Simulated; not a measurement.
Results of a calculation; reference values are marked as such.
All-electron atom: neutral zinc in [Ar] 3d10 4s2. Code: a radial shooting solver on a logarithmic mesh with Libxc functionals. Model: Dirac Kohn-Sham, RPBE, spin-unpolarised, spherical densities, point nucleus.

Unscreened Slater integrals over Kohn-Sham orbitals (hartree). Large and small components are both included. Empty in this configuration: 4p1/2.

| integral | value |
|---|---|
| F0(4s1/2,4s1/2) | 0.34005 |
| F0(4s1/2,3d5/2) | 0.44007 |
| G2(4s1/2,3d5/2) | 0.047738 |
| F0(4s1/2,3d3/2) | 0.44049 |
| G2(4s1/2,3d3/2) | 0.046819 |
| F0(4s1/2,3p3/2) | 0.44913 |
| G1(4s1/2,3p3/2) | 0.020940 |
| F0(4s1/2,4p1/2) | 0.25209 |
| G1(4s1/2,4p1/2) | 0.13787 |
| F0(3d5/2,3d5/2) | 1.0359 |
| F2(3d5/2,3d5/2) | 0.46644 |
| F4(3d5/2,3d5/2) | 0.28793 |
| F0(3d5/2,3d3/2) | 1.0404 |
| F2(3d5/2,3d3/2) | 0.46866 |
| G2(3d5/2,3d3/2) | 0.46813 |
| G4(3d5/2,3d3/2) | 0.28903 |
| F0(3d5/2,3p3/2) | 1.1353 |
| F2(3d5/2,3p3/2) | 0.52656 |
| G1(3d5/2,3p3/2) | 0.64941 |
| G3(3d5/2,3p3/2) | 0.39226 |
| F0(3d5/2,4p1/2) | 0.28578 |
| G3(3d5/2,4p1/2) | 0.013274 |
| F0(3d3/2,3d3/2) | 1.0450 |
| F2(3d3/2,3d3/2) | 0.47092 |
| F0(3d3/2,3p3/2) | 1.1406 |
| F2(3d3/2,3p3/2) | 0.52938 |
| G1(3d3/2,3p3/2) | 0.65246 |
| G3(3d3/2,3p3/2) | 0.39423 |
| F0(3d3/2,4p1/2) | 0.28591 |
| G1(3d3/2,4p1/2) | 0.017364 |
| F0(3p3/2,3p3/2) | 1.2624 |
| F2(3p3/2,3p3/2) | 0.62899 |
| F0(3p3/2,4p1/2) | 0.28848 |
| G2(3p3/2,4p1/2) | 0.0063249 |
| F0(4p1/2,4p1/2) | 0.20755 |

The calculation behind this took 0.17 s (wall time) on one thread (processor not recorded).
